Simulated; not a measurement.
Calculated with an electronic-structure code (gas phase, PBE0-D4/def2-TZVP geometries, no zero-point term in ΔE). CCSD(T)/CBS adds triple-zeta CCSD(T) − MP2 to the extrapolated MP2 energy (def2 sets, frozen cores). DFT in def2-TZVPP. B3LYP here is the variant with VWN-RPA as its local correlation; programs differ in this. HSE06 is defined as in plane-wave codes.

Reaction (redistribution): `B[Si](F)(F)F` + `C[B](F)[AlH2]` → `F[Si](F)(F)[AlH2]` + `BB(C)F`

`B[Si](F)(F)F`:

Z-matrix (Å, degrees):
```
Si
F 1 1.583
F 1 1.581 2 106.8
B 1 2.004 2 109.8 3 124.4
F 1 1.582 2 107.7 3 -113.9
H 4 1.193 1 119.2 2 69.2
H 4 1.192 1 122.0 2 -109.9
```

`C[B](F)[AlH2]`:

Z-matrix (Å, degrees):
```
C
B 1 1.563
H 1 1.099 2 108.3
H 1 1.095 2 111.9 3 115.8
H 1 1.093 2 113.5 3 -120.0
F 2 1.340 1 116.9 3 109.7
Al 2 2.168 1 126.1 3 -69.1
H 7 1.594 2 121.3 1 -91.3
H 7 1.594 2 121.5 1 87.5
```

`F[Si](F)(F)[AlH2]`:

```xyz
7

F    -0.242    0.485    2.141
Si   -0.255    0.788    0.582
F     0.725    2.021    0.369
F    -1.717    1.318    0.253
Al    0.369   -1.143   -0.819
H     0.744   -2.518   -0.136
H     0.377   -0.951   -2.389
```

`BB(C)F`:

Cartesian coordinates in Å:
```
B 1.243 -0.186 1.025
B 0.201 0.541 -0.074
C -1.043 -0.177 -0.700
F 0.425 1.803 -0.468
H 1.049 -0.136 2.208
H 2.186 -0.838 0.674
H -1.272 -1.155 -0.273
H -0.860 -0.314 -1.774
H -1.929 0.461 -0.618
```

```
             level  ΔE (kcal/mol)  difference from CCSD(T)/CBS
       LDA (SPW92)           -9.9                         -1.4
            PBE-D4           -9.7                         -1.2
         revPBE-D4           -9.3                         -0.8
           BLYP-D4           -9.5                         -1.0
         r2SCAN-D4           -9.4                         -0.9
            B97M-V           -9.2                         -0.7
          B3LYP-D4           -9.4                         -0.9
        r2SCANh-D4           -9.3                         -0.8
        r2SCAN0-D4           -9.1                         -0.6
          HSE06-D4           -9.4                         -0.9
          BHLYP-D4           -9.2                         -0.7
      CAM-B3LYP-D4           -9.3                         -0.8
           ωB97X-V           -8.9                         -0.4
            B2PLYP           -8.9                         -0.4
          PBE-QIDH           -8.8                         -0.3
               PBE           -9.7                         -1.2
            revPBE           -9.6                         -1.1
              BLYP           -9.6                         -1.1
            r2SCAN           -9.4                         -0.9
              PBE0           -9.4                         -0.9
             B3LYP           -9.4                         -0.9
           r2SCAN0           -9.1                         -0.6
             HSE06           -9.4                         -0.9
             BHLYP           -9.1                         -0.6
         CAM-B3LYP           -9.3                         -0.8
           LC-ωPBE           -9.2                         -0.7
RPA@PBE/def2-TZVPP           -7.1                          1.4
       HF/def2-SVP           -8.0                          0.5
      MP2/def2-SVP           -7.4                          1.1
     CCSD/def2-SVP           -7.2                          1.3
  CCSD(T)/def2-SVP           -7.1                          1.4
     HF/def2-TZVPP           -8.3                          0.2
    MP2/def2-TZVPP           -8.3                          0.2
   CCSD/def2-TZVPP           -8.0                          0.5
     HF/def2-QZVPP           -8.4                          0.1
    MP2/def2-QZVPP           -8.6                         -0.1
SCS-MP2/def2-QZVPP           -8.4                          0.1
      HF/CBS(def2)           -8.5                          0.0
     MP2/CBS(def2)           -8.8                         -0.3
    CCSD/CBS(def2)           -8.5                          0.0
       CCSD(T)/CBS           -8.5                            0
```

Largest T1 diagnostic among the species: 0.013.

At CCSD(T), def2-SVP lies +1.4 kcal/mol from the extrapolated value and def2-TZVPP +0.5 kcal/mol. Leaving LDA and LC-ωPBE aside and taking each functional with its dispersion term where it has one, the values, not all of them listed here, spread over 1.1 kcal/mol, from PBE-D4 to ωB97M-V.

CCSD(T)/CBS has its own doubt, a few kJ/mol and more with outer-core shells, so smaller differences from it don't rank the levels.

Wall-clock times of runs on species here (7 to 9 atoms): revPBE-D4/def2-TZVPP single point (4 runs), 1.7 to 2.4 s each; BHLYP-D4/def2-TZVPP single point (4 runs), 2 to 3.6 s each; CCSD(T)/def2-SVP single point (4 runs), 2.3 to 4.3 s each; r2SCANh-D4/def2-TZVPP single point (4 runs), 3.4 to 7 s each; wB97M-V/def2-TZVPP single point (4 runs), 7 to 15 s each; PBE0-D4/def2-TZVP vibrational analysis (4 runs), 75 s to 2 min each. They ran on 2 threads of AMD EPYC 7B13 or Arm Neoverse V1 (where recorded). Some hosts were shared, and the program was a development build.
